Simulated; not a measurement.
Input (B3LYP/def2-TZVPD):

Input:
```yaml
crystal:
  periodic: [false, false, false]
  atoms:
    - {symbol: C, position_ang: [-2.25084546, -0.02756413, -0.11565726]}
    - {symbol: C, position_ang: [-1.11033469, 0.12750955, 0.49176546]}
    - {symbol: C, position_ang: [0.12917447, -0.71272209, 0.20559255]}
    - {symbol: C, position_ang: [1.27049657, 0.11341881, -0.17756154]}
    - {symbol: N, position_ang: [2.15944881, 0.77998730, -0.47294440]}
    - {symbol: H, position_ang: [-2.69045187, -0.63858073, -0.88760347]}
    - {symbol: H, position_ang: [-0.98962825, 0.88681393, 1.26095516]}
    - {symbol: H, position_ang: [-0.07015933, -1.43334932, -0.58841301]}
    - {symbol: H, position_ang: [0.40315246, -1.27864784, 1.10083702]}
basis:
  gaussian:
    orbitals: def2-TZVPD
hamiltonian:
  xc: {name: B3LYP}
magnetization: {spin_polarized: true, initial_magnetization: 1}
output: {forces: true}
```

End of the output:

```
mean field evaluation 16: about -5701.8853 eV, gradient 5.5e-3 eV
mean field -5701.88528795 eV, -209.5404194555 hartree, gradient 4.8e-5 eV, S^2 0.759269; 0 other end points of the search recorded, 0 dependent functions left out
the calculation of the forces begins
reference -5701.88556722 eV, -209.5404297187 hartree; 18, 17 occupied and 203, 204 virtual orbitals, 1079 factors
Total energy: -5701.88556722 eV, -209.5404297187 hartree
Atom 0 at    -2.250845    -0.027564    -0.115657 Å, force    -0.027537     0.000301    -0.004890 eV/Å
Atom 1 at    -1.110335     0.127510     0.491765 Å, force    -0.010673     0.008475     0.010158 eV/Å
Atom 2 at     0.129174    -0.712722     0.205593 Å, force     0.004743    -0.006075     0.001413 eV/Å
Atom 3 at     1.270497     0.113419    -0.177562 Å, force     0.026593     0.005405    -0.006348 eV/Å
Atom 4 at     2.159449     0.779987    -0.472944 Å, force     0.020621     0.007211    -0.005047 eV/Å
Atom 5 at    -2.690452    -0.638581    -0.887603 Å, force    -0.013734    -0.002392    -0.006514 eV/Å
Atom 6 at    -0.989628     0.886814     1.260955 Å, force    -0.006543     0.005746     0.008328 eV/Å
Atom 7 at    -0.070159    -1.433349    -0.588413 Å, force     0.001813    -0.009852    -0.002344 eV/Å
Atom 8 at     0.403152    -1.278648     1.100837 Å, force     0.004719    -0.008819     0.005243 eV/Å
Dipole moment:    -0.547237    -0.537982     0.170250 e Å
```

It need not be the lowest isomer of its formula.
